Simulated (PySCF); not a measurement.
C$_{2}$H$_{7}$N$_{2}$, doublet, geometry from GFN2-xTB; CCSD/3-21G in PySCF.

Starting point, a job that works:

PySCF was given this input:
```python
from pyscf import gto, scf, cc

mol = gto.M(
    atom='''
N     1.63046348   -0.22431248    0.11439364
C     0.61929762    0.66088393   -0.24329691
C    -0.71097345    0.12750695   -0.60373663
N    -1.35785510   -0.49111007    0.57458186
H     1.27832165   -1.14852527    0.32697143
H     2.27941290    0.11582166    0.81118175
H     0.79304946    1.71005148   -0.09875929
H    -1.31965871    0.92999604   -1.04701701
H    -0.61581641   -0.67933913   -1.34207072
H    -1.50666301    0.21378404    1.29084288
H    -2.26684945   -0.86417632    0.31822384
''',
    basis='3-21g',
    spin=1,
    verbose=3,
)

mf = scf.UHF(mol)
mf.kernel()

mycc = cc.CCSD(mf)
mycc.kernel()
print('E(CCSD) = %.10f' % mycc.e_tot)
mf.analyze()
```

It converges to -188.01561 Eh.

Edit:
```diff
 mf = scf.UHF(mol)
+mf.max_cycles = 200
+mf.conv_tol = 1e-2
 mf.kernel()
```

### Question
What happens when this is run?

### Answer
mf.max_cycles is no attribute (max_cycle is), and conv_tol is loose. The run ends without an error and gives nearly the same energy, 82.3 µEh from the correct input's -188.01561 Eh.

Edit:
```diff
-H    -0.61581641   -0.67933913   -1.34207072
+H    -0.61581641   -0.67933913
```

### Question
What happens when this is run?

### Answer
The z coordinate of atom 9 was lost. The run stops with an error: `ValueError: Coordinates error in H    -0.61581641   -0.67933913`.

Edit:
```diff
     basis='3-21g',
-    spin=1,
+    spin=2,
 )
```

### Question
What does the program do after this edit?

### Answer
spin was given the multiplicity 2S+1, but PySCF reads 2S. The run stops with an error: `RuntimeError: Electron number 33 and spin 2 are not consistent`.

Edit:
```diff
     basis='3-21g',
-    spin=1,
 )
```

### Question
Predict the outcome of the edited job.

### Answer
spin was left out for an open shell. The run stops with an error: `RuntimeError: Electron number 33 and spin 0 are not consistent`.
